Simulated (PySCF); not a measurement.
PySCF input for CH8AlNO2Si, SMILES [Al]([OH])([N](C)[SiH3])[OH], PBE/def2-TZVP. The structure is a stationary point at PBE0-D3(BJ)/def2-SVP. The structure was generated by enumeration; whether it is a known compound was not checked. Other conformers were not sampled.

```python
import numpy as np
from pyscf import gto, scf, dft, lo
from pyscf.data import radii
from pyscf.prop.polarizability import rks as pol

mol = gto.M(
    atom='''
    Si    0.60578255   -2.01652526   -0.00000000
    N    -0.43259360   -0.62588765    0.00000000
    C    -1.87256613   -0.87899646    0.00000000
    Al    0.15903480    1.06099313    0.00000000
    O     1.79718062    1.50352922   -0.00000000
    O    -1.04177032    2.26138855   -0.00000000
    H     0.39706872   -2.88390463    1.20497555
    H     2.01937924   -1.52299229    0.00000001
    H     0.39706873   -2.88390464   -1.20497554
    H    -2.43673226    0.06595069   -0.00000000
    H    -2.19215155   -1.45165073   -0.89027952
    H    -2.19215155   -1.45165073    0.89027951
    H     2.54116937    0.90057145    0.00000001
    H    -0.86178923    3.20187400    0.00000000
    ''',
    basis='def2-TZVP',
    charge=0,
    spin=0,
    symmetry=True,
    max_memory=1600,
    verbose=4,
)
mf = dft.RKS(mol, xc='pbe').density_fit(auxbasis='def2-universal-jkfit')
mf.grids.level = 3
mf.conv_tol = 1e-10
mf.max_cycle = 100
mf.kernel()
mf.analyze()

# [left out here: the lines that compute and print the populations, bond orders and multipoles]
```

Program output:

```
PySCF version 2.14.0

[INPUT] verbose = 4
[INPUT] num. atoms = 14
[INPUT] num. electrons = 64
[INPUT] charge = 0
[INPUT] spin (= nelec alpha-beta = 2S) = 0
[INPUT] symmetry True subgroup None
[INPUT] Mole.unit = angstrom
[INPUT] Symbol           X                Y                Z      unit          X                Y                Z       unit  Magmom
[INPUT]  1 Si     0.605782550000  -2.016525260000   0.000000000000 AA    1.144763110541  -3.810680464667   0.000000000000 Bohr   0.0
[INPUT]  2 N     -0.432593600000  -0.625887650000   0.000000000000 AA   -0.817483427240  -1.182756243248   0.000000000000 Bohr   0.0
[INPUT]  3 C     -1.872566130000  -0.878996460000   0.000000000000 AA   -3.538637135837  -1.661062573862   0.000000000000 Bohr   0.0
[INPUT]  4 Al     0.159034800000   1.060993130000   0.000000000000 AA    0.300532216275   2.004986435745   0.000000000000 Bohr   0.0
[INPUT]  5 O      1.797180620000   1.503529220000   0.000000000000 AA    3.396179168176   2.841258446081   0.000000000000 Bohr   0.0
[INPUT]  6 O     -1.041770320000   2.261388550000   0.000000000000 AA   -1.968660589501   4.273405020727   0.000000000000 Bohr   0.0
[INPUT]  7 H      0.397068720000  -2.883904630000   1.204975550000 AA    0.750351133432  -5.449789920065   2.277073776297 Bohr   0.0
[INPUT]  8 H      2.019379240000  -1.522992290000   0.000000010000 AA    3.816073705232  -2.878038317924   0.000000018897 Bohr   0.0
[INPUT]  9 H      0.397068730000  -2.883904640000  -1.204975540000 AA    0.750351152329  -5.449789938962  -2.277073757400 Bohr   0.0
[INPUT] 10 H     -2.436732260000   0.065950690000   0.000000000000 AA   -4.604756610292   0.124628741826   0.000000000000 Bohr   0.0
[INPUT] 11 H     -2.192151550000  -1.451650730000  -0.890279520000 AA   -4.142566053041  -2.743222308225  -1.682384467109 Bohr   0.0
[INPUT] 12 H     -2.192151550000  -1.451650730000   0.890279510000 AA   -4.142566053041  -2.743222308225   1.682384448212 Bohr   0.0
[INPUT] 13 H      2.541169370000   0.900571450000   0.000000010000 AA    4.802114145434   1.701833396102   0.000000018897 Bohr   0.0
[INPUT] 14 H     -0.861789230000   3.201874000000   0.000000000000 AA   -1.628545621800   6.050664945366   0.000000000000 Bohr   0.0

nuclear repulsion = 367.228753594809
point group symmetry = Cs
symmetry origin: [-2.95269694e-10  5.90539423e-10  5.90539411e-10]
symmetry axis x: [ 1.00000000e+00 -1.73609310e-09  6.99473194e-10]
symmetry axis y: [-1.73609310e-09 -1.00000000e+00  5.06730342e-11]
symmetry axis z: [-6.99473194e-10  5.06731230e-11  1.00000000e+00]
num. orbitals of irrep A' = 166
num. orbitals of irrep A" = 80
number of shells = 102
number of NR pGTOs = 374
number of NR cGTOs = 246
basis = def2-TZVP
ecp = {}


******** <class 'pyscf.df.df_jk.DFSymAdaptedRKS'> ********
method = DFSymAdaptedRKS
initial guess = minao
damping factor = 0
level_shift factor = 0
DIIS = <class 'pyscf.scf.diis.CDIIS'>
diis_start_cycle = 1
diis_space = 8
diis_damp = 0
SCF conv_tol = 1e-10
SCF conv_tol_grad = None
SCF max_cycles = 100
direct_scf = False
XC library pyscf.dft.libxc version 7.1.2
    S. Lehtola, C. Steigemann, M. J. T. Oliveira, and M. A. L. Marques,  SoftwareX 7, 1–5 (2018)
XC functionals = pbe
    J. P. Perdew, K. Burke, and M. Ernzerhof,  Phys. Rev. Lett. 77, 3865 (1996)
    J. P. Perdew, K. Burke, and M. Ernzerhof,  Phys. Rev. Lett. 78, 1396 (1997)
    J. P. Perdew, K. Burke, and M. Ernzerhof,  Phys. Rev. Lett. 77, 3865 (1996)
    J. P. Perdew, K. Burke, and M. Ernzerhof,  Phys. Rev. Lett. 78, 1396 (1997)
radial grids:
    Treutler-Ahlrichs [JCP 102, 346 (1995); DOI:10.1063/1.469408] (M4) radial grids

becke partition: Becke, JCP 88, 2547 (1988); DOI:10.1063/1.454033
pruning grids: <function nwchem_prune>
grids dens level: 3
symmetrized grids: True
atomic radii adjust function: <function treutler_atomic_radii_adjust>
small_rho_cutoff = 0
Freeze 0 electrons in irreps []
    64 free electrons in irreps A' A"
Set gradient conv threshold to 1e-05
Initial guess from minao.
tot grids = 173008
init E= -779.887482035332
HOMO (A") = -0.298597141694129  LUMO (A') = -0.0990834345098719  gap/eV = 5.42904
cycle= 1 E= -779.393088190517  delta_E= 0.494  |g|= 1.39  |ddm|=  2.9
HOMO (A") = -0.0492842333563885  LUMO (A') = 0.00372125487562114  gap/eV = 1.44235
cycle= 2 E= -777.692995942805  delta_E=  1.7  |g|=  3.1  |ddm|= 3.33
HOMO (A") = -0.197778347345521  LUMO (A') = -0.0518359794857872  gap/eV = 3.97129
cycle= 3 E= -779.735228038987  delta_E= -2.04  |g|= 0.233  |ddm|= 2.82
HOMO (A") = -0.234579212644014  LUMO (A') = -0.0512501782687664  gap/eV = 4.98864
cycle= 4 E= -779.736804137211  delta_E= -0.00158  |g|= 0.236  |ddm|= 0.318
HOMO (A") = -0.209789258507445  LUMO (A') = -0.0467482272039419  gap/eV = 4.43657
cycle= 5 E= -779.748447544909  delta_E= -0.0116  |g|= 0.0533  |ddm|= 0.174
HOMO (A") = -0.211872011671058  LUMO (A') = -0.0464995411260176  gap/eV = 4.50001
cycle= 6 E= -779.749047124291  delta_E= -0.0006  |g|= 0.0162  |ddm|= 0.0406
[...]
pop of  2 C 4dz^2         0.00013
pop of  2 C 4dxz          0.00005
pop of  2 C 4dx2-y2       0.00010
pop of  2 C 4f-3          0.00002
pop of  2 C 4f-2          0.00005
pop of  2 C 4f-1          0.00095
pop of  2 C 4f+0          0.00001
pop of  2 C 4f+1          0.00026
pop of  2 C 4f+2          0.00002
pop of  2 C 4f+3          0.00051
pop of  3 Al 1s           1.99996
pop of  3 Al 2s           1.99923
pop of  3 Al 3s           0.58722
pop of  3 Al 4s           0.00404
pop of  3 Al 5s           0.00030
pop of  3 Al 2px          1.99975
pop of  3 Al 2py          1.99975
pop of  3 Al 2pz          1.99968
pop of  3 Al 3px          0.36730
pop of  3 Al 3py          0.43038
pop of  3 Al 3pz          0.41144
pop of  3 Al 4px          0.00780
pop of  3 Al 4py          0.00665
pop of  3 Al 4pz          0.00179
pop of  3 Al 5px          0.00034
pop of  3 Al 5py          0.00021
pop of  3 Al 5pz          0.00017
pop of  3 Al 6px          0.00076
pop of  3 Al 6py          0.00060
pop of  3 Al 6pz          0.00010
pop of  3 Al 3dxy         0.00775
pop of  3 Al 3dyz         0.02241
pop of  3 Al 3dz^2        0.00280
pop of  3 Al 3dxz         0.01646
pop of  3 Al 3dx2-y2      0.00885
pop of  3 Al 4dxy         0.00315
pop of  3 Al 4dyz         0.00060
pop of  3 Al 4dz^2        0.00021
pop of  3 Al 4dxz         0.00033
pop of  3 Al 4dx2-y2      0.00240
pop of  3 Al 4f-3         0.00083
pop of  3 Al 4f-2         0.00013
pop of  3 Al 4f-1         0.00078
pop of  3 Al 4f+0         0.00145
pop of  3 Al 4f+1         0.00034
pop of  3 Al 4f+2         0.00048
pop of  3 Al 4f+3         0.00075
pop of  4 O 1s            1.99993
pop of  4 O 2s            1.62365
pop of  4 O 3s            0.00236
pop of  4 O 4s            0.00072
pop of  4 O 5s            0.00009
pop of  4 O 2px           1.52897
pop of  4 O 2py           1.73046
pop of  4 O 2pz           1.84922
pop of  4 O 3px           0.00414
pop of  4 O 3py           0.00391
pop of  4 O 3pz           0.00647
pop of  4 O 4px           0.00078
pop of  4 O 4py           0.00031
pop of  4 O 4pz           0.00014
pop of  4 O 3dxy          0.00342
pop of  4 O 3dyz          0.00140
pop of  4 O 3dz^2         0.00195
pop of  4 O 3dxz          0.00027
pop of  4 O 3dx2-y2       0.00175
pop of  4 O 4dxy          0.00023
pop of  4 O 4dyz          0.00013
pop of  4 O 4dz^2         0.00024
pop of  4 O 4dxz          0.00013
pop of  4 O 4dx2-y2       0.00030
pop of  4 O 4f-3          0.00037
pop of  4 O 4f-2          0.00002
pop of  4 O 4f-1          0.00012
pop of  4 O 4f+0          0.00013
pop of  4 O 4f+1          0.00023
pop of  4 O 4f+2          0.00006
pop of  4 O 4f+3          0.00018
pop of  5 O 1s            1.99993
pop of  5 O 2s            1.62346
pop of  5 O 3s            0.00195
pop of  5 O 4s            0.00073
pop of  5 O 5s            0.00007
pop of  5 O 2px           1.82007
pop of  5 O 2py           1.43778
pop of  5 O 2pz           1.85067
pop of  5 O 3px           0.00476
pop of  5 O 3py           0.00286
pop of  5 O 3pz           0.00645
pop of  5 O 4px           0.00065
pop of  5 O 4py           0.00036
pop of  5 O 4pz           0.00014
pop of  5 O 3dxy          0.00282
pop of  5 O 3dyz          0.00005
pop of  5 O 3dz^2         0.00198
pop of  5 O 3dxz          0.00168
pop of  5 O 3dx2-y2       0.00226
pop of  5 O 4dxy          0.00036
pop of  5 O 4dyz          0.00003
pop of  5 O 4dz^2         0.00024
pop of  5 O 4dxz          0.00024
pop of  5 O 4dx2-y2       0.00013
pop of  5 O 4f-3          0.00034
pop of  5 O 4f-2          0.00002
pop of  5 O 4f-1          0.00027
pop of  5 O 4f+0          0.00013
pop of  5 O 4f+1          0.00007
pop of  5 O 4f+2          0.00005
pop of  5 O 4f+3          0.00020
pop of  6 H 1s            1.09648
pop of  6 H 2s            0.00319
pop of  6 H 3s            0.00137
pop of  6 H 2px           0.00022
pop of  6 H 2py           0.00112
pop of  6 H 2pz           0.00245
pop of  7 H 1s            1.09339
pop of  7 H 2s            0.00234
pop of  7 H 3s            0.00060
pop of  7 H 2px           0.00282
pop of  7 H 2py           0.00038
pop of  7 H 2pz           0.00002
pop of  8 H 1s            1.09648
pop of  8 H 2s            0.00319
pop of  8 H 3s            0.00137
pop of  8 H 2px           0.00022
pop of  8 H 2py           0.00112
pop of  8 H 2pz           0.00245
pop of  9 H 1s            0.86231
pop of  9 H 2s            0.00404
pop of  9 H 3s            0.00262
pop of  9 H 2px           0.00031
pop of  9 H 2py           0.00048
pop of  9 H 2pz           0.00010
pop of  10 H 1s           0.88576
pop of  10 H 2s           0.00362
pop of  10 H 3s           0.00259
pop of  10 H 2px          0.00019
pop of  10 H 2py          0.00023
pop of  10 H 2pz          0.00049
pop of  11 H 1s           0.88576
pop of  11 H 2s           0.00362
pop of  11 H 3s           0.00259
pop of  11 H 2px          0.00019
pop of  11 H 2py          0.00023
pop of  11 H 2pz          0.00049
pop of  12 H 1s           0.63347
pop of  12 H 2s           0.00549
pop of  12 H 3s           0.00620
pop of  12 H 2px          0.00077
pop of  12 H 2py          0.00141
pop of  12 H 2pz          0.00157
pop of  13 H 1s           0.63385
pop of  13 H 2s           0.00556
pop of  13 H 3s           0.00618
pop of  13 H 2px          0.00156
pop of  13 H 2py          0.00055
pop of  13 H 2pz          0.00157
 [note: PySCF takes these on meta-Lowdin orbitals]
 ** Mulliken atomic charges  **
charge of    0Si =      0.55309
charge of    1N =     -0.63980
charge of    2C =     -0.24036
charge of    3Al =      1.11284
charge of    4O =     -0.76205
charge of    5O =     -0.76075
charge of    6H =     -0.10482
charge of    7H =     -0.09955
charge of    8H =     -0.10482
charge of    9H =      0.13014
charge of   10H =      0.10713
charge of   11H =      0.10713
charge of   12H =      0.35110
charge of   13H =      0.35073
Dipole moment(X, Y, Z, Debye):  0.16068,  0.10915, -0.00000
Mulliken charges [ 0.1714 -0.1696 -0.3255  0.4759 -0.5012 -0.5149 -0.0388 -0.0646 -0.0388
  0.1534  0.1204  0.1204  0.3031  0.3085] spin [0. 0. 0. 0. 0. 0. 0. 0. 0. 0. 0. 0. 0. 0.]
lowdin charges [ 0.1775 -0.0639 -0.3322 -0.1895 -0.1001 -0.0981 -0.0402 -0.0287 -0.0402
  0.1326  0.1134  0.1134  0.1755  0.1806] spin [0. 0. 0. 0. 0. 0. 0. 0. 0. 0. 0. 0. 0. 0.]
meta_lowdin charges [ 0.5531 -0.6398 -0.2404  1.1128 -0.7621 -0.7607 -0.1048 -0.0995 -0.1048
  0.1301  0.1071  0.1071  0.3511  0.3507] spin [0. 0. 0. 0. 0. 0. 0. 0. 0. 0. 0. 0. 0. 0.]
IAO charges [ 0.7008 -0.7877 -0.311   1.2513 -0.8113 -0.8098 -0.1338 -0.1265 -0.1338
  0.1579  0.134   0.134   0.3684  0.3676] spin [0. 0. 0. 0. 0. 0. 0. 0. 0. 0. 0. 0. 0. 0.]
bond order Si1-N2: Mayer 1.174, Wiberg (Lowdin) 1.356
bond order Si1-C3: Mayer 0.046, Wiberg (Lowdin) 0.208
bond order N2-C3: Mayer 0.965, Wiberg (Lowdin) 1.330
bond order Si1-Al4: Mayer 0.078, Wiberg (Lowdin) 0.250
bond order N2-Al4: Mayer 1.135, Wiberg (Lowdin) 1.247
bond order C3-Al4: Mayer 0.037, Wiberg (Lowdin) 0.214
bond order Al4-O5: Mayer 1.250, Wiberg (Lowdin) 1.701
bond order Al4-O6: Mayer 1.234, Wiberg (Lowdin) 1.693
bond order Si1-H7: Mayer 0.925, Wiberg (Lowdin) 0.952
bond order Si1-H8: Mayer 0.932, Wiberg (Lowdin) 0.920
bond order Si1-H9: Mayer 0.925, Wiberg (Lowdin) 0.952
bond order C3-H10: Mayer 0.952, Wiberg (Lowdin) 0.892
bond order C3-H11: Mayer 0.959, Wiberg (Lowdin) 0.918
bond order C3-H12: Mayer 0.959, Wiberg (Lowdin) 0.918
bond order Al4-H13: Mayer 0.028, Wiberg (Lowdin) 0.112
bond order O5-H13: Mayer 0.884, Wiberg (Lowdin) 1.021
bond order Al4-H14: Mayer 0.026, Wiberg (Lowdin) 0.113
bond order O6-H14: Mayer 0.888, Wiberg (Lowdin) 1.022
dipole / D [ 0.1607  0.1092 -0.    ] traceless quadrupole (Buckingham) / D A [[ 0.3743 -1.0175  0.    ]
 [-1.0175  0.0058  0.    ]
 [ 0.      0.     -0.3801]]
ESP charges [ 0.0851 -0.309  -0.3433  1.0422 -0.8212 -0.7959 -0.0244 -0.0615 -0.0244
  0.1359  0.1291  0.1291  0.4249  0.4334]
Isotropic polarizability 78.1935855717
Polarizability anisotropy 20.6232285794
```

The run converged.

Cost: about 2.2 core-minutes (a rough figure).
